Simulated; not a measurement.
Reactions of CH7NOSi2, SMILES `C=N[SiH](O)[SiH3]`.

Gas-phase electronic energies from the program, PBE0-D4/def2-TZVP geometries. CCSD(T)/CBS is the MP2 limit (def2-TZVPP, def2-QZVPP) plus CCSD(T) − MP2 in def2-TZVPP, frozen cores. This one scheme is used for every species. Functionals use def2-TZVPP. B3LYP here is the variant with VWN-RPA as its local correlation; programs differ in this. Each species was taken in one conformer, which may not be the lowest.

| reaction | PBE-D4 (eV) | ωB97M-V (eV) | B3LYP-D4 (eV) | ωB97X-V (eV) | CCSD(T)/CBS(def2) (eV) |
| --- | --- | --- | --- | --- | --- |
| `C=N[SiH](O)[SiH3]` + `CNN` → `C=N[SiH](C)O` + `NN[SiH3]` | -1.04 | -1.30 | -1.20 | -1.20 | -1.24 |
| `C=N[SiH](O)[SiH3]` + NH₃ → `N[SiH](O)[SiH3]` + `C=N` | -0.09 | -0.14 | -0.10 | -0.14 | -0.13 |
| `C=N[SiH](O)[SiH3]` + `CC(O)[O][AlH2]` → `O[SiH]([SiH3])[O][AlH2]` + `C=NC(C)O` | -0.89 | -0.96 | -0.96 | -0.96 | -1.03 |
| `C=N[SiH](O)[SiH3]` → `[SiH3]N[SiH]1CO1` | 0.01 | -0.14 | 0.04 | -0.11 | -0.08 |
| `C=N[SiH](O)[SiH3]` + `C[O][Al]([F])[O]C` → `C[O][Al]([F])[O][SiH3]` + `C=N[SiH](C)O` | -2.06 | -2.42 | -2.29 | -2.30 | -2.41 |
| `C=N[SiH](O)[SiH3]` + silanol → `O[SiH]([SiH3])O[SiH3]` + `C=N` | -0.67 | -0.75 | -0.75 | -0.76 | -0.77 |
| `C=N[SiH](O)[SiH3]` → `C=N[SiH2][SiH2]O` | 0.19 | 0.20 | 0.20 | 0.21 | 0.20 |
| `C=N[SiH](O)[SiH3]` + NH₃ → `C=N[SiH](N)[SiH3]` + H₂O | 0.44 | 0.47 | 0.48 | 0.47 | 0.44 |
| `C=N[SiH](O)[SiH3]` → `N=C(O)[SiH2][SiH3]` | 1.18 | 1.40 | 1.42 | 1.36 | 1.47 |
| `C=N[SiH](O)[SiH3]` → `N=C([SiH3])O[SiH3]` | 0.62 | 0.57 | 0.62 | 0.58 | 0.66 |

Largest T1 diagnostic: 0.015, for `N=C(O)[SiH2][SiH3]`.

Wall-clock times of runs on species here (3 to 13 atoms): PBE-D4/def2-TZVPP single point (20 runs), 0.25 to 7.5 s each on 2 to 4 threads, plus one NVIDIA H100 GPU for one of the runs; PBE0-D4/def2-TZVP vibrational analysis (14 runs), 0.8 s to 3.6 min each on 2 to 4 threads, plus one NVIDIA H100 GPU for one of the runs. They ran on various AMD EPYC, Arm Neoverse and Intel Xeon processors (where recorded). Some hosts and some GPUs were shared, so the times are rough. The program was a development build.
